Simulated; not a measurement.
The gradient vanishes at this geometry of Cl2Cu2 (point group C∞v).

```xyz
4

Cu     0.0000     0.0000    -3.1959
Cl     0.0000     0.0000    -1.0935
Cu     0.0000     0.0000     1.0981
Cl     0.0000     0.0000     3.1913
```
Charge 0, spin multiplicity 1.

Q: A frequency calculation with PBE0-D3(BJ)/def2-TZVP, restricted follows. What does it show?

A: Saddle of order 2, 80i, 80i cm⁻¹. Vibrational wavenumbers (cm⁻¹): 80i, 80i, 62, 62, 159, 386, 421. The lowest imaginary mode moves mainly Cl2. Stepping along it and relaxing lowers the energy by 1.20 eV: the atoms rearrange to a network that is planar, 4 bonds (2 Cl with 2 neighbours, 2 Cu with 2 neighbours), and the point group is then D2h (minimum). The finite-difference Hessian keeps the D3 coordination weights fixed.
